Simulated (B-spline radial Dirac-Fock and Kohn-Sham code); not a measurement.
Scattering functions of Bh⁷⁴⁺

System: the Bh⁷⁴⁺ ion in the configuration [Ar] 3d10 4s2 4p3 (predicted ground configuration).

Input of the calculation (task.json; shells as n, l, electrons):

```json
{"items": [{
  "Z": 107,
  "q": 74,
  "cfg": [[1, 0, 2], [2, 0, 2], [2, 1, 6], [3, 0, 2], [3, 1, 6], [3, 2, 10], [4, 0, 2], [4, 1, 3]],
  "A": 270,
  "rrms": 5.9733,
  "do": ["scatter"],
  "s": [0.0, 0.05, 0.1, 0.15, 0.2, 0.25, 0.3, 0.35, 0.4, 0.45, 0.5, 0.6, 0.7, 0.8, 0.9, 1.0, 1.1, 1.2, 1.4, 1.6, 1.8, 2.0, 2.5, 3.0, 3.5, 4.0, 5.0, 6.0],
  "pz": [0, 0.1, 0.2, 0.3, 0.4, 0.5, 0.6, 0.8, 1.0, 1.2, 1.4, 1.6, 1.8, 2.0, 2.5, 3.0, 4.0, 5.0, 7.0, 10.0, 15.0, 20.0, 30.0, 40.0, 60.0, 100.0],
  "hv_scatter": [1000, 2000, 8047.8, 17479.3, 50000, 200000, 500000, 1000000]
}]}
```

Launch: `python xray_run.py task.json out`

Calculated with an atomic code on a B-spline grid, using Dirac-Fock densities. f₀ is the Fourier transform of the spherical electron density, S the Waller-Hartree incoherent function, and s = sin θ/λ.

```csv
s (Å⁻¹),f₀,S
0,33.000,0.000
0.05,32.989,0.012
0.1,32.955,0.047
0.15,32.899,0.106
0.2,32.821,0.188
0.25,32.721,0.292
0.3,32.600,0.417
0.35,32.458,0.563
0.4,32.295,0.729
0.45,32.113,0.914
0.5,31.911,1.116
0.6,31.454,1.567
0.7,30.929,2.073
0.8,30.344,2.621
0.9,29.707,3.202
1,29.026,3.806
1.1,28.308,4.423
1.2,27.562,5.046
1.4,26.017,6.285
1.6,24.445,7.487
1.8,22.895,8.634
2,21.399,9.719
2.5,18.031,12.163
3,15.244,14.267
3.5,12.960,16.096
4,11.074,17.716
5,8.263,20.508
6,6.523,22.818
```

f₀ starts at the number of electrons, 33, and has fallen to half at s ≈ 2.77 Å⁻¹. The sum of ⟨r²⟩ over the electrons is 0.6100 bohr².
